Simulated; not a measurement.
Several settings on one geometry of (KMe)2 ring (C₂H₆K₂) (that of the charge 0 singlet, B3LYP-D4/def2-SVP). The program on 2 threads of Arm Neoverse V1 on a shared host; times are rough.

```xyz
10

K    -0.226    0.303    1.678
C     2.220    0.225    0.300
K     0.227   -0.311   -1.676
C    -2.220   -0.226   -0.300
H     2.535   -0.488    1.103
H     2.403    1.231    0.751
H     3.051    0.137   -0.436
H    -2.406   -1.223   -0.770
H    -2.534    0.503   -1.088
H    -3.050   -0.151    0.438
```

Totals from different functionals, basis sets or treatments of relativity can't be compared as stabilities.

The 6-31G sets use Cartesian d functions.

The spins typed aren't always the lowest for that charge.

Question: Give the basis size and estimate the energy, ⟨S²⟩ and time of these runs.

```csv
run,method,charge,state,further keys
1,ROKS r2SCANh/6-31G,-1,doublet,scf: {lower_state_search: full}; forces asked
2,UKS LDA (SPW92)/def2-SVPD,0,triplet,scf: {omitted_lower_state_checks: [starts]}; forces asked
3,RKS revPBE-D3(BJ)/6-31G*,0,singlet,scf: {lower_state_search: off}
```

Answer: 
```tsv
run	functions	energy (Eh)	⟨S²⟩	wall time
1	88	-1279.3979	–	82 s
2	142	-1275.0725	2.00	4 s
3	112	-1279.3384	–	1.4 s
```

The highest occupied level of an anion often lies above zero with these methods, and sets without diffuse functions describe the outer electron poorly.
